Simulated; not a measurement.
Results of a calculation; reference values are marked as such.
Exchange energies: the exact (Fock) value of the Kohn-Sham orbitals and density-functional approximations, in hartree. Species: S4+ [Ne] 3s2; N3+ [He] 2s2; Xe [Xe]; Bi4+ [Xe] 4f14 5d10 6s1; Cd46+ [He]. Level of theory: non-relativistic Kohn-Sham, r2SCAN, spin-polarised, spherical densities, point nucleus; meta-GGA in the generalised Kohn-Sham scheme (a radial shooting solver on a logarithmic mesh with Libxc functionals). Every spin shell is full or empty, so the densities are truly spherical. Functionals are evaluated on that one density, not self-consistently.

functional       S4+       N3+        Xe      Bi4+     Cd46+
exact       -23.5158  -5.13099  -179.064  -365.182  -29.7740
LDA          -21.584   -4.4744   -170.57   -351.36   -25.542
B88          -23.519   -5.1211   -179.05   -365.28   -29.521
PBE          -23.391   -5.0799   -178.25   -363.80   -29.158
OPTX         -23.520   -5.1294   -181.33   -372.16   -29.598
EV93         -23.854   -5.3634   -178.37   -363.20   -30.883
revTPSS      -23.414   -5.1457   -177.35   -361.79   -29.777
TASK         -22.789   -4.9868   -175.10   -358.61   -29.778
MVS          -23.444   -5.1016   -179.17   -365.44   -29.779

Run times: 5 timed runs behind this took 0.09 to 0.39 s of wall time each (median 0.18 s), on one thread (processor not recorded).
